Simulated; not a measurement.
`CN[SiH2]F` + `N[SiH](F)F` → `F[SiH2]N[SiH](F)F` + CH₃NH₂  (ligand exchange at the Si–N bond)

Gas-phase electronic energies from the program, PBE0-D4/def2-TZVP geometries. CBS: MP2 limit from def2 TZ/QZ plus the TZ coupled-cluster correction, frozen cores. This one scheme is used for every species. DFT in def2-TZVPP. Each species was taken in one conformer, which may not be the lowest.

```json
{"level": "r2SCAN-D4", "ΔE (kJ/mol)": "-0.3", "difference from CCSD(T)/CBS": "1.4"}
{"level": "B97M-V", "ΔE (kJ/mol)": "-1.6", "difference from CCSD(T)/CBS": "0.1"}
{"level": "r2SCANh-D4", "ΔE (kJ/mol)": "-0.4", "difference from CCSD(T)/CBS": "1.3"}
{"level": "B2PLYP", "ΔE (kJ/mol)": "0.6", "difference from CCSD(T)/CBS": "2.3"}
{"level": "PBE-QIDH", "ΔE (kJ/mol)": "-0.5", "difference from CCSD(T)/CBS": "1.2"}
{"level": "PBE", "ΔE (kJ/mol)": "1.8", "difference from CCSD(T)/CBS": "3.5"}
{"level": "revPBE", "ΔE (kJ/mol)": "0.3", "difference from CCSD(T)/CBS": "2.0"}
{"level": "PBE0", "ΔE (kJ/mol)": "0.9", "difference from CCSD(T)/CBS": "2.6"}
{"level": "CAM-B3LYP", "ΔE (kJ/mol)": "3.1", "difference from CCSD(T)/CBS": "4.8"}
{"level": "MP2/def2-SVP", "ΔE (kJ/mol)": "-2.2", "difference from CCSD(T)/CBS": "-0.5"}
{"level": "MP2/def2-TZVPP", "ΔE (kJ/mol)": "-1.2", "difference from CCSD(T)/CBS": "0.5"}
{"level": "SCS-MP2/def2-TZVPP", "ΔE (kJ/mol)": "-2.0", "difference from CCSD(T)/CBS": "-0.3"}
{"level": "CCSD/def2-TZVPP", "ΔE (kJ/mol)": "-2.5", "difference from CCSD(T)/CBS": "-0.8"}
{"level": "MP2/def2-QZVPP", "ΔE (kJ/mol)": "-0.7", "difference from CCSD(T)/CBS": "1.0"}
{"level": "HF/CBS(def2)", "ΔE (kJ/mol)": "-2.7", "difference from CCSD(T)/CBS": "-1.0"}
{"level": "MP2/CBS(def2)", "ΔE (kJ/mol)": "-0.2", "difference from CCSD(T)/CBS": "1.5"}
{"level": "CCSD(T)/CBS", "ΔE (kJ/mol)": "-1.7", "difference from CCSD(T)/CBS": "0"}
```

Largest T1 diagnostic among the species: 0.012.

Leaving LDA and LC-ωPBE aside and taking each functional with its dispersion term where it has one, the values, not all of them listed here, spread over 3.6 kJ/mol, from B97M-V to CAM-B3LYP-D4. LDA lies +4.8 kJ/mol from PBE without D4.

CCSD(T)/CBS has its own doubt, a few kJ/mol and more with outer-core shells, so smaller differences from it don't rank the levels.

Wall-clock times of runs on species here (7 to 10 atoms): PBE0-D4/def2-TZVPP single point (4 runs), 1.1 to 3.8 s each on 2 to 4 threads; CAM-B3LYP-D4/def2-TZVPP single point (4 runs), 1.4 to 5.5 s each on 2 to 4 threads; B3LYP-D4/def2-TZVPP single point (4 runs), 1.5 to 7 s each on 2 to 4 threads; CCSD(T)/def2-QZVPP single point, 6 s on one NVIDIA H100 GPU, with 2 threads; MP2/def2-QZVPP single point (3 runs), 4.9 to 23 s each on 2 to 4 threads; PBE0-D4/def2-TZVP vibrational analysis (4 runs), 25 s to 3.2 min each on 2 to 4 threads. They ran on AMD EPYC 7R13 or Arm Neoverse V1 (where recorded). Some hosts and some GPUs were shared, and the program was a development build.
